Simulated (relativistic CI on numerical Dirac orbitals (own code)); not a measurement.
One change at a time: Lr⁴¹⁺

Base calculation: Dirac-Coulomb-Breit CI, orbitals from a KLI potential per configuration, model QED, unscaled Slater integrals.

Configuration list (outside the closed core [Kr]): 4d¹⁰4f¹⁴5s², 4d¹⁰4f¹⁴5s5p, 4d¹⁰4f¹⁴5s5d, 4d¹⁰4f¹⁴5s5f, 4d¹⁰4f¹⁴5p5d, 4d¹⁰4f¹⁴5s5g, 4d¹⁰4f¹³5s²5p, 4d¹⁰4f¹³5s²5d, 4d¹⁰4f¹⁴5s6s, 4d¹⁰4f¹⁴5p5g, 4d¹⁰4f¹⁴5d5f, 4d¹⁰4f¹⁴5s6p, 4d¹⁰4f¹³5s²5f, 4d¹⁰4f¹⁴5s6d, 4d⁹4f¹⁴5s²5p, 4d¹⁰4f¹³5s²6s, 4d¹⁰4f¹⁴5s6f, 4d¹⁰4f¹⁴5p², 4d¹⁰4f¹³5p³, 4d¹⁰4f¹³5p²5d, 4d¹⁰4f¹⁴5d², 4d¹⁰4f¹³5p5d², 4d¹⁰4f¹³5d³, 4d¹⁰4f¹⁴5f², 4d¹⁰4f¹³5p5f², 4d¹⁰4f¹³5d5f², 4d¹⁰4f¹⁴5p5f, 4d¹⁰4f¹³5p²5f, 4d¹⁰4f¹³5p5d5f, 4d¹⁰4f¹⁴5g², 4d¹⁰4f¹³5p5g², 4d¹⁰4f¹³5d5g², 4d¹⁰4f¹⁴5d5g, 4d¹⁰4f¹³5p5d5g, 4d¹⁰4f¹³5d²5g. Double excitations out of closed p, d and f shells are left out; levels of such configurations are missing from the list, as are those of other unlisted configurations, and high levels can miss mixing partners. These lack a partner that the ground configuration has and come out too high: 4d⁹4f¹⁴5s²5p, 4d¹⁰4f¹³5s²6s, 4d¹⁰4f¹³5s²5f.

Variants: (1) valence Slater integrals scaled by 0.9. Shifts of the energy above 4d¹⁰4f¹⁴5s² ¹S0, in eV, for the lowest level and the first level of each name with at least 55 % of one term (blank where a level changes its place among those of its configuration and J or its character, or is not in the variant):

| Level | Base | Δ(1) |
| --- | --- | --- |
| 4d¹⁰4f¹⁴5s² ¹S0 | 0.000 | 0.000 |
| 4d¹⁰4f¹⁴5s5p ³P°0 | 82.410 | +0.426 |
| 4d¹⁰4f¹⁴5s5p ³P°1 | 88.986 | -0.166 |
| 4d¹⁰4f¹⁴5p² ³P0 | 185.665 | -0.259 |
| 4d¹⁰4f¹⁴5s5p ³P°2 | 239.595 | +0.286 |
| 4d¹⁰4f¹⁴5s5p ¹P°1 | 252.241 | -0.965 |
| 4d¹⁰4f¹⁴5p² ³P1 | 336.527 | +0.248 |
| 4d¹⁰4f¹⁴5p² ¹D2 | 337.953 | +0.258 |
| 4d¹⁰4f¹³5s²5p ³D3 | 366.877 | +0.061 |
| 4d¹⁰4f¹⁴5s5d ³D1 | 385.140 | +0.182 |
| 4d¹⁰4f¹⁴5s5d ³D2 | 387.884 | -0.029 |
| 4d¹⁰4f¹³5s²5p ³G3 | 389.710 | +0.040 |
| 4d¹⁰4f¹⁴5s5d ³D3 | 413.264 | +0.167 |
| 4d¹⁰4f¹⁴5s5d ¹D2 | 419.057 | -0.465 |
| 4d¹⁰4f¹⁴5p5d ³F°2 | 473.026 | +0.570 |
| 4d¹⁰4f¹⁴5p² ³P2 | 495.036 | -0.035 |
| 4d¹⁰4f¹⁴5p² ¹S0 | 501.515 | -0.587 |
| 4d¹⁰4f¹³5s²5p ³G5 | 523.898 | +0.085 |
| 4d¹⁰4f¹³5s²5p ³F4 | 527.760 | -0.299 |
| 4d¹⁰4f¹³5s²5p ³D1 | 545.296 | +0.230 |
| 4d¹⁰4f¹⁴5s5f ³F°3 | 587.646 | +0.094 |
| 4d¹⁰4f¹⁴5s5f ³F°2 | 587.886 | -0.077 |

At this charge energies of transitions that change n are usually good to better than 1 %, and those within a shell (Δn = 0) to a few per cent.

Ionisation energy from the two ground configurations alone: base 1764.86 eV. The NIST ASD value (theoretical) is 1760 eV.

LS names give the leading component of a level, which can be under half, so a name can repeat, a term be missing and a line seem to break the LS rules.

Two timed runs behind this took 13 s of wall time each, on one thread of Intel Xeon Platinum 8559C (Emerald Rapids). The hosts were shared with other jobs, which can slow a run.
